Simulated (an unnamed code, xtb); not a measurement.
# Two structures of CAlFO2

Structure X is a singlet given by its coordinates and structure Y is `O=[C]1[O][Al]1[F]`, a singlet. Both are isolated molecules in the gas phase, relaxed with B3LYP/6-31G*.

X (Å):

```xyz
5

C    -1.6692   -1.1631    1.6932
Al   -1.2269    1.1192    1.3561
F    -1.9183   -2.4473    1.8824
O    -0.7834   -0.8266    0.8627
O    -2.3239   -0.3089    2.3483
```

Close contacts (Å): C1–F3 1.32, C1–O4 1.26, C1–O5 1.26, Al2–O4 2.06, Al2–O5 2.06.

Y (Å):

```yaml
atoms:
  - { symbol: C, position_ang: [-2.4348, -0.1551, 1.8633] }
  - { symbol: Al, position_ang: [-0.6684, -0.9519, 1.7177] }
  - { symbol: F, position_ang: [0.7485, -1.7447, 1.4612] }
  - { symbol: O, position_ang: [-3.3718, 0.5072, 2.1574] }
  - { symbol: O, position_ang: [-2.2791, -1.1834, 0.9821] }
```

Energies in hartree; the thermal terms are from B3LYP/6-31G* harmonic frequencies (ideal gas, rigid rotor, one conformer each, 298.15 K, 1 atm) and include the zero-point energy:

```
                               X           Y
E, CCSD(T)/def2-TZVP  −530.100930  −530.111985
   zero-point energy     0.015936     0.013996
        H(298 K) − E     0.021744     0.020218
        G(298 K) − E    −0.012125    −0.015076
```

Question: Work out ΔE, ΔE₀, ΔH and ΔG for X → Y in kcal/mol (1 Eh = 627.51 kcal/mol) and the equilibrium ratio [Y]/[X].

Answer: 1. ΔE = −530.111985 − (−530.100930) = −0.011055 Eh = −6.94 kcal/mol.
2. ΔE₀ = ΔE + ΔZPE = −0.011055 + (−0.001940) Eh = −8.15 kcal/mol.
3. ΔH = ΔE + (−0.001526) Eh = −7.89 kcal/mol.
4. ΔG = ΔE + (−0.002951) Eh = −8.79 kcal/mol, so ΔS = (ΔH − ΔG)/T = +12.5 J/(mol K).
5. kT = 0.9442 mEh, so K = [Y]/[X] = exp(−ΔG/kT) = exp(+14.83) ≈ 2.8 × 10^6.

Structure Y is favoured at this temperature. An error of 1 kcal/mol in ΔG would change K by a factor of 5.4. HF/def2-TZVP gave ΔE the other sign. Large T1 diagnostics make the coupled-cluster value less sure. Mirror images and further conformers aren't counted.

Other levels gave ΔE = −1.9 (B3LYP/6-31G*); +4.8 (HF/def2-TZVP); −12.2 (MP2/def2-TZVP) kcal/mol. The correlated steps freeze 9 core orbitals. Programs: unnamed code.

Run times: 12 timed runs behind this (inputs of 5 atoms) needed 0.07 to 92 s of wall time each (median 7.3 s), on one thread of Arm Neoverse V1. The hosts were shared, so the times are rough. The unnamed code was a development build.
